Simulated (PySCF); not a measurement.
The aim was a calculation of C$_{4}$H$_{12}$N (SMILES CC[NH2+]CC), charge +1, singlet, at a GFN2-xTB geometry with CCSD/STO-3G in PySCF.

PySCF was given this input:
```python
from pyscf import gto, scf, cc

mol = gto.M(
    atom='''
C     2.321186    0.481455    0.316989
C     0.967562   -0.173224    0.518473
N     0.088494    0.087516   -0.657059
C    -1.254870   -0.563664   -0.609521
C    -2.153898    0.085567    0.425684
H     2.828376    0.084914   -0.559586
H     2.950054    0.282652    1.179697
H     2.229974    1.560384    0.216394
H     1.075751   -1.253644    0.628041
H     0.482293    0.223741    1.410043
H    -0.043770    1.104245   -0.741729
H     0.590695   -0.224389   -1.497488
H    -1.706774   -0.473691   -1.599251
H    -1.112234   -1.622576   -0.388108
H    -3.144595   -0.354526    0.358700
H    -1.794377   -0.073885    1.437710
H    -2.254733    1.153358    0.245243
''',
    basis='sto-3g',
    charge=1,
    spin=0,
    verbose=4,
)

mf = scf.RHF(mol)
mf.max_cycle = 2
mf.kernel()

mycc = cc.CCSD(mf)
mycc.kernel()
print('E(CCSD) = %.10f' % mycc.e_tot)
mf.analyze()
```

The end of the log (the SCF and CCSD iterations come earlier and are left out):

```
pop of  3 C 1s            1.99982
pop of  3 C 2s            1.05865
pop of  3 C 2px           0.80559
pop of  3 C 2py           1.01983
pop of  3 C 2pz           1.08138
pop of  4 C 1s            1.99978
pop of  4 C 2s            1.02754
pop of  4 C 2px           1.03363
pop of  4 C 2py           1.03499
pop of  4 C 2pz           1.00518
pop of  5 H 1s            0.94833
pop of  6 H 1s            0.92304
pop of  7 H 1s            0.94803
pop of  8 H 1s            0.91496
pop of  9 H 1s            0.91372
pop of  10 H 1s           0.74582
pop of  11 H 1s           0.74491
pop of  12 H 1s           0.91459
pop of  13 H 1s           0.91398
pop of  14 H 1s           0.92446
pop of  15 H 1s           0.94546
pop of  16 H 1s           0.95008
 ** Mulliken atomic charges  **
charge of    0C =     -0.10322
charge of    1C =      0.03430
charge of    2N =     -0.07730
charge of    3C =      0.03474
charge of    4C =     -0.10113
charge of    5H =      0.05167
charge of    6H =      0.07696
charge of    7H =      0.05197
charge of    8H =      0.08504
charge of    9H =      0.08628
charge of   10H =      0.25418
charge of   11H =      0.25509
charge of   12H =      0.08541
charge of   13H =      0.08602
charge of   14H =      0.07554
charge of   15H =      0.05454
charge of   16H =      0.04992

WARN: System has nonzero charge 1; the dipole moment is origin-dependent.
Location of origin: [0. 0. 0.]

Dipole moment(X, Y, Z, Debye):  0.27263,  0.19280, -2.27564
```

Q: What went wrong, and how is it mended?

A: The correlated step ran on an unconverged SCF. `mf.max_cycle = 2` stops the SCF after two cycles, before it converges, and CCSD goes ahead on those orbitals. Mend: converge the SCF first.
```diff
 mf = scf.RHF(mol)
-mf.max_cycle = 2
 mf.kernel()
```
In the mended run the SCF converges to -210.21975 Eh, and the CCSD total energy is -210.57010 Eh.
